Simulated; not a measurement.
Effect of the nuclear size on neutral oganesson, [Rn] 5f14 6d10 7s2 7p6. Method: Dirac Kohn-Sham, LDA (Slater exchange, Perdew-Wang correlation), spin-unpolarised, spherical densities, finite nucleus; Fermi nuclear charge, rms radius 6.14 fm; computed with a radial shooting solver on a logarithmic mesh with Libxc functionals. The rms radius is varied about that value; shifts are against it.

rms radius (fm)  total energy shift (eV)  density at nucleus (e/bohr^3)  1s1/2 shift (meV)  2s1/2 shift (meV)  6s1/2 shift (meV)  6p1/2 shift (meV)  7s1/2 shift (meV)  7p1/2 shift (meV)  7p3/2 shift (meV)
5.0738                             -1640                      7.444e+07            -562000            -130000               -754               -146               -131              -17.5               4.99
5.9021                              -358                       6.33e+07            -123000             -28300               -165              -32.0              -28.6              -3.84               1.10
6.1352                                 0                      6.072e+07              0.000              0.000              0.000              0.000              0.000              0.000              0.000
6.6812                               836                      5.541e+07             287000              65900                383               74.9               66.7               8.98              -2.56
7.2579                              1710                      5.069e+07             589000             135000                784                154                136               18.5              -5.27

Slopes of the eigenvalues against <r^2> in GHz/fm^2, as finite differences over the two radii next to the reference (eigenvalue slopes, not the field-shift constants of lines): 1s1/2 1.01e+07, 2s1/2 2320000, 6s1/2 13500, 6p1/2 2640, 7s1/2 2350, 7p1/2 316, 7p3/2 -90.2.

Run times: 5 timed runs behind this needed 0.29 s of wall time each, on one thread (processor not recorded).
